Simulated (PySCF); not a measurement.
NMR parameters of WO2Br2

WO2Br2, Br2O2W, point group C2v.

Geometry:
```
atom   x (Å)   y (Å)   z (Å)
  W1   0.090  -0.004   0.075
  O2  -0.033  -0.143   1.757
  O3   1.744  -0.011  -0.285
 Br4  -0.870   2.098  -0.620
 Br5  -0.930  -1.940  -0.928
```

GIAO calculations in PySCF on the PBE0-D3(BJ)/def2-SVP structure: isolated species, scalar relativity only through the core potential, equivalent atoms averaged; basis pcSseg-1 (def2-TZVP on W).

**Question.** Give the isotropic shieldings (ppm) with KT2, PBE0.

**Answer.** 
```csv
atoms,environment,KT2,PBE0
Br4/Br5,bromine bonded to W,1876,1946
O2/O3,oxygen bonded to W,-550.7,-633.8
HOMO–LUMO gap (eV),–,3.90,5.97
```

**Question.** And the chemical shifts, against references computed in the same way?

**Answer.** 
```csv
atoms,"nucleus, reference",KT2,PBE0
Br4/Br5,"79Br, HBr",700,639
O2/O3,"17O, H2O",881.4,968.3
```

**Question.** Which part of the shielding of Br4/Br5 depends on the functional?

**Answer.** Diamagnetic: KT2 3129, PBE0 3125 ppm; paramagnetic: KT2 -1253, PBE0 -1179 ppm. The diamagnetic part, set mainly by inner electrons, hardly moves; the paramagnetic part goes with low-lying magnetically allowed excitations and carries the spread.

W is described by an effective core potential, so it has no shielding of its own here; spin–orbit effects on the atoms bonded to it, which can be large, are absent, and the values of these neighbours are rough. Relativistic effects, spin–orbit coupling among them, are left out; they matter for Br and for the light atoms bonded to it. Unscaled 17O shifts of doubly bonded oxygen tend to come out too high, by tens of ppm or more. Experimental scales use liquid or dissolved standards, which lie at an offset from isolated H2O (liquid H2O: subtract about 36 ppm).

Wall-clock times with 5 atoms in the input: PBE0/pcSseg-1 W:def2-TZVP NMR shielding, 18 s; KT2/pcSseg-1 W:def2-TZVP NMR shielding, 24 s. They ran on one thread (processor not recorded). This isn't a like-for-like benchmark.
